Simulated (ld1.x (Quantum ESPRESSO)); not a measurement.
## Scattering properties, TM potential for Sr

ld1.x (Quantum ESPRESSO) 7.5 input, shortened:

```
&input
   title='Sr', zed=38., rel=1, dft='PBE', iswitch=3,
   config='[Kr] 4d0 5s2 5p0'
 /
 &inputp
   pseudotype=2, tm=.true., lloc=0,
   nlcc=.true., rcore=3.00
 /
3
5P  2  1   0.00   0.00  3.20  3.20  0.0
4D  3  2   0.00   0.00  2.95  2.95  0.0
5S  1  0   2.00   0.00  4.10  4.10  0.0
 &test
   configts(1)='4d0 5s2 5p0'
 /
```

The phase is arctan(r·u′/u) with u = r·R(r), unwrapped; energies in Ry, scanned from -2 to 5 Ry. A pole is an energy at which the radial function vanishes at the test radius. The pseudo phase is shifted by a multiple of π to meet the all-electron one at the reference energy, and phase errors are pseudo minus all-electron; the curves can meet again beyond the range given. Levels narrower than the energy grid can be missing from the lists of poles.

Question: For each channel, where are the poles, and over which energies does the pseudopotential scatter like the atom?

Answer:

```tsv
channel	radius (bohr)	reference energy (Ry)	poles, all-electron	poles, pseudo	unbroken range about the reference energy with phases within 0.05 rad	phase error 1 Ry above the reference energy (rad)
s	4.45	-0.26	0.28, 3.11	0.26, 2.06, 4.53	below 0.7	-0.061
p	4.45	-0.09	-1.66, 0.81, 3.78	0.72, 3.43	-1.6 to 1.1	-0.036
d	4.45	-0.09	0.08, 1.91	0.08, 2.31	below 0.5	+0.517
```

Note: ghost state, extra bound levels that the all-electron valence spectrum of the same l lacks: p at -365.2 eV. A true bound ghost makes a file unfit for plane-wave use.

Phases in the p channel:

| E (Ry) | all-electron | pseudo |
| --- | --- | --- |
| -2.00 | 1.394 | -1.743 |
| -1.76 | 1.364 | -1.756 |
| -1.52 | -1.761 | -1.773 |
| -1.28 | -1.790 | -1.796 |
| -1.04 | -1.823 | -1.828 |
| -0.80 | -1.871 | -1.876 |
| -0.56 | -1.957 | -1.962 |
| -0.32 | -2.154 | -2.157 |
| -0.08 | -2.876 | -2.876 |
| 0.16 | -4.152 | -4.165 |
| 0.40 | -4.520 | -4.537 |
| 0.64 | -4.655 | -4.678 |
| 0.88 | -4.733 | -4.767 |
| 1.12 | -4.796 | -4.853 |
| 1.36 | -4.862 | -4.981 |
| 1.60 | -4.959 | -5.326 |
| 1.84 | -5.168 | -6.771 |
| 2.08 | -5.993 | -7.487 |
| 2.32 | -7.272 | -7.662 |
| 2.56 | -7.586 | -7.739 |
| 2.80 | -7.699 | -7.784 |
| 3.04 | -7.759 | -7.816 |
| 3.28 | -7.798 | -7.841 |
| 3.52 | -7.828 | -7.862 |
| 3.76 | -7.852 | -7.881 |
| 4.00 | -7.874 | -7.900 |
| 4.24 | -7.896 | -7.919 |
| 4.48 | -7.921 | -7.941 |
| 4.72 | -7.950 | -7.968 |
| 4.96 | -7.991 | -8.004 |

The calculation behind this took 1.2 s of wall time on one thread (processor not recorded).
